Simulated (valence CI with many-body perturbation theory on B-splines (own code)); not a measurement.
## Basis-set convergence for Md LXX

Calculated by relativistic CI+MBPT: four valence electrons over a frozen Dirac-Fock core [Ar] 3d10, radial functions for each j: 9 s, 9 p, 8 d, 6 f, 3 g, 1 h, with the one-electron correlation potential Σ1, the two-electron term Σ2, the three-electron term Σ3, Breit, model QED; selected CI, second order for the rest, scaled by the run's own slope (own B-spline code, finite nucleus).

No measured spectrum was set against this ion. As an estimate, large intervals hold to a few tenths of a per cent, small ones and those within an open d or f shell to about a per cent.

The reference run has the lowest level (4s^2 4p1/2^2) J=0 and an ionisation energy of 5585.32 eV. Its largest variational space holds 19999 state functions.

Levels are named by their leading jj configuration (3d3/2^4 stands for four electrons in 3d with j = 3/2), which in mixed levels can hold well under half, so a name can repeat and another be missing.

Changed runs:
A. basis 6 s, 6 p, 5 d, 3 f, 1 g
B. basis 5 s, 5 p, 4 d, 2 f

Excitation energies of the reference run in cm⁻¹, and shifts in cm⁻¹:

```
                 Level  Reference      A      B
(4s^2 4p1/2 4p3/2) J=1    4165590   -178   -622
(4s^2 4p1/2 4p3/2) J=2    4216800    -56   -146
(4s 4p1/2^2 4p3/2) J=2    5583370   -172   -543
(4s 4p1/2^2 4p3/2) J=1    5760030    -51   -8.2
(4s^2 4p1/2 4d3/2) J=2    6196460    -75   +102
(4s^2 4p1/2 4d3/2) J=1    6442500   +237  +1509
(4s^2 4p1/2 4d5/2) J=2    7145290    -39   +356
(4s^2 4p1/2 4d5/2) J=3    7160720    +96   +931
(4s 4p1/2^2 4d3/2) J=1    7630150   -119   +110
(4s 4p1/2^2 4d3/2) J=2    7682290   +7.4   +616
    (4s^2 4p3/2^2) J=2    8423690   -213   -660
    (4s^2 4p3/2^2) J=0    8538920    -75   -148
Ionisation energy (eV)    5585.32  -0.06  -0.19
```

Cost: 3 timed runs behind this took 20 to 41 s of wall time each, on one thread of Arm Neoverse V2. The hosts were shared, so the times are rough.
